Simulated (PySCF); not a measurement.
Someone meant to run MP2/STO-3G in PySCF on C$_{4}$H$_{9}$ (SMILES [CH2-]C(C)C), charge -1, singlet, at a GFN2-xTB geometry (in this run its highest filled SCF level lies above zero, so its values depend strongly on the basis, on diffuse functions most of all).

The PySCF input:
```python
from pyscf import gto, scf, mp

mol = gto.Mole()
mol.atom = '''
C     0.00360706    0.07275878    0.35852744
H     0.01413019   -0.02455558    1.49184561
C     0.00197210    1.48905250   -0.21294948
H    -0.87836911    2.02265113    0.26479170
H     0.89409793    2.01789160    0.24792523
C     1.24251803   -0.68650164   -0.13018073
H     1,27251834   -0.67330054   -1.21910898
H     2.14853428   -0.20354655    0.23586489
H     1.24765967   -1.73021109    0.20964392
C    -1.24843893   -0.67981278   -0.10647724
H    -1.29908454   -0.66639513   -1.19463808
H    -1.25271749   -1.72349693    0.23343705
H    -2.14471882   -0.19201806    0.27671870
'''
mol.basis = 'sto-3g'
mol.charge = -1
mol.spin = 0
mol.verbose = 4
mol.build()

mf = scf.RHF(mol)
mf.kernel()

pt = mp.MP2(mf)
pt.kernel()
print('E(MP2) = %.10f' % pt.e_tot)
```

The log (banner, timings and long lists left out):

```
  HOMO = 0.0571926058964266  LUMO = 0.181030586168866  gap/eV = 3.36980
cycle= 37 E= -154.064116521996  delta_E= -0.0286  |g|= 0.249  |ddm|= 0.217
  HOMO = 0.104724993990979  LUMO = 0.185581764332445  gap/eV = 2.20022
cycle= 38 E= -153.404561760491  delta_E= 0.66  |g|=  0.5  |ddm|= 3.02
  HOMO = 0.0968690848452883  LUMO = 0.200871013910674  gap/eV = 2.83004
cycle= 39 E= -153.398002072073  delta_E= 0.00656  |g|= 0.518  |ddm|= 0.0397
  HOMO = 0.115375184724423  LUMO = 0.181859368393779  gap/eV = 1.80913
cycle= 40 E= -153.408913374429  delta_E= -0.0109  |g|= 0.489  |ddm|= 0.0899
  HOMO = 0.105658395421025  LUMO = 0.212213542056711  gap/eV = 2.89951
cycle= 41 E= -153.400742620167  delta_E= 0.00817  |g|= 0.51  |ddm|= 0.0372
  HOMO = 0.125007372522654  LUMO = 0.161933477724586  gap/eV = 1.00481
cycle= 42 E= -153.415132731577  delta_E= -0.0144  |g|= 0.471  |ddm|= 0.0638
  HOMO = 0.102075948076815  LUMO = 0.148005758615109  gap/eV = 1.24981
cycle= 43 E= -154.07902769318  delta_E= -0.664  |g|= 0.158  |ddm|= 3.01
  HOMO = 0.0511043322763917  LUMO = 0.167899530740881  gap/eV = 3.17816
cycle= 44 E= -154.072421711715  delta_E= 0.00661  |g|= 0.209  |ddm|= 0.0962
  HOMO = 0.0540559635265138  LUMO = 0.167477388616591  gap/eV = 3.08635
cycle= 45 E= -154.072604066229  delta_E= -0.000182  |g|= 0.208  |ddm|= 0.0106
  HOMO = 0.116565919636321  LUMO = 0.187855598009697  gap/eV = 1.93989
cycle= 46 E= -153.410140702928  delta_E= 0.662  |g|= 0.485  |ddm|= 3.02
  HOMO = 0.116056205822885  LUMO = 0.189116670176107  gap/eV = 1.98808
cycle= 47 E= -153.409767584971  delta_E= 0.000373  |g|= 0.486  |ddm|= 0.00225
  HOMO = 0.116486629496924  LUMO = 0.188188860001485  gap/eV = 1.95112
cycle= 48 E= -153.410108373327  delta_E= -0.000341  |g|= 0.485  |ddm|= 0.0048
  HOMO = 0.115593214145492  LUMO = 0.190573843439893  gap/eV = 2.04033
cycle= 49 E= -153.409448637949  delta_E= 0.00066  |g|= 0.487  |ddm|= 0.00299
  HOMO = 0.106613648621956  LUMO = 0.214744779112732  gap/eV = 2.94240
cycle= 50 E= -153.402677010255  delta_E= 0.00677  |g|= 0.505  |ddm|= 0.0296
SCF not converged.
SCF energy = -153.402677010255

******** <class 'pyscf.mp.mp2.RMP2'> ********
nocc = 17, nmo = 29
Init E(MP2) = -0.187260663918342
cycle = 1  E_corr(MP2) = -0.185265131605617  dE = 0.00199553231  norm(t2) = 0.0136973
cycle = 2  E_corr(MP2) = -0.185708173579377  dE = -0.000443041974  norm(t2) = 0.00166761
cycle = 3  E_corr(MP2) = -0.185684227245079  dE = 2.39463343e-05  norm(t2) = 0.000276972
cycle = 4  E_corr(MP2) = -0.185685807475708  dE = -1.58023063e-06  norm(t2) = 2.38126e-05
cycle = 5  E_corr(MP2) = -0.185686122339682  dE = -3.14863974e-07  norm(t2) = 3.79936e-06
cycle = 6  E_corr(MP2) = -0.185686112753  dE = 9.58668192e-09  norm(t2) = 5.75277e-07
E(RMP2) = -153.588363123008  E_corr = -0.185686112753
E(SCS-RMP2) = -153.609075542882  E_corr = -0.206398532626688
E_corr(same-spin) = -0.0189516953964372
E_corr(oppo-spin) = -0.166734417356563
E(MP2) = -153.5883631230
```

Why isn't this the intended calculation, and what should change?

A coordinate of atom 7 has a decimal comma. The run doesn't converge: `SCF not converged.`. Mend: use a decimal point.
```diff
 mol.atom = '''
-C     0.00360706    0.07275878    0.35852744
-H     0.01413019   -0.02455558    1.49184561
-C     0.00197210    1.48905250   -0.21294948
-H    -0.87836911    2.02265113    0.26479170
-H     0.89409793    2.01789160    0.24792523
-C     1.24251803   -0.68650164   -0.13018073
-H     1,27251834   -0.67330054   -1.21910898
-H     2.14853428   -0.20354655    0.23586489
-H     1.24765967   -1.73021109    0.20964392
-C    -1.24843893   -0.67981278   -0.10647724
-H    -1.29908454   -0.66639513   -1.19463808
-H    -1.25271749   -1.72349693    0.23343705
-H    -2.14471882   -0.19201806    0.27671870
+    C     0.003607    0.072759    0.358527
+    H     0.014130   -0.024556    1.491846
+    C     0.001972    1.489052   -0.212949
+    H    -0.878369    2.022651    0.264792
+    H     0.894098    2.017892    0.247925
+    C     1.242518   -0.686502   -0.130181
+    H     1.272518   -0.673301   -1.219109
+    H     2.148534   -0.203547    0.235865
+    H     1.247660   -1.730211    0.209644
+    C    -1.248439   -0.679813   -0.106477
+    H    -1.299085   -0.666395   -1.194638
+    H    -1.252717   -1.723497    0.233437
+    H    -2.144719   -0.192018    0.276719
 '''
```
The mended run converges to -154.78747 Eh.
